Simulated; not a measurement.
Reactions of CH7FOSi2, SMILES `C[SiH2][SiH](O)F`.

Program: an electronic-structure code. Geometries: PBE0-D4/def2-TZVP. ΔE: electronic, gas phase. CCSD(T)/CBS is the MP2 limit (def2-TZVPP, def2-QZVPP) plus CCSD(T) − MP2 in def2-TZVPP, frozen cores. This one scheme is used for every species. Functionals use def2-TZVPP. B3LYP here is the variant with VWN-RPA as its local correlation; programs differ in this. def2 core potentials past Kr. For I, Ti outer-core shells are correlated without core-valence functions, which leaves a few kJ/mol of doubt a bond. Scalar relativity is left out up to krypton. Each species was taken in one conformer, which may not be the lowest.

```csv
reaction,r2SCAN-D4 (kcal/mol),CCSD/CBS(def2) (kcal/mol),PBE-D4 (kcal/mol),B3LYP-D4 (kcal/mol)
`C[SiH2][SiH](O)F` + `C[NH][AlH2]` → `C[SiH2][N](C)[AlH2]` + `O[SiH2]F`,-13.8,-15.9,-10.3,-14.2
`C[SiH2][SiH](O)F` + `[NH2][AlH2]` → `C[SiH2][NH][AlH2]` + `O[SiH2]F`,-14.8,-16.9,-11.0,-15.1
`C[SiH2][SiH](O)F` + NH₃ → `N[SiH2][SiH](O)F` + CH₄,-11.1,-10.4,-10.1,-11.4
`C[SiH2][SiH](O)F` + `C=C(N)I` → `C=C(I)NC` + `O[SiH](F)[SiH3]`,14.9,14.6,14.3,14.0
`C[SiH2][SiH](O)F` + `[SH][Ti]([Cl])([Cl])[Cl]` → `C[SiH2][S][Ti]([Cl])([Cl])[Cl]` + `O[SiH2]F`,-21.2,-22.4,-18.9,-21.3
```

Task: Give the CCSD(T)/CBS values in the same order. (Estimate.)

Result: The calculation gave: -16.0, -16.6, -10.5, 14.4, -23.5 kcal/mol.

Largest T1 diagnostic: 0.026, for `[SH][Ti]([Cl])([Cl])[Cl]`, so its coupled-cluster energy is less sure.

Wall times of runs on species here (4 to 15 atoms): PBE-D4/def2-TZVPP single point (14 runs), 0.3 to 6.5 s each on 2 to 4 threads, plus one NVIDIA H100 GPU for one of the runs; CCSD(T)/def2-TZVPP single point (14 runs), 0.55 s to 16 min each on 2 to 4 threads, plus one NVIDIA H100 GPU for one of the runs. They ran on various AMD EPYC, Arm Neoverse and Intel Xeon processors (where recorded). Some hosts and some GPUs were shared with other jobs. The program was a development build.
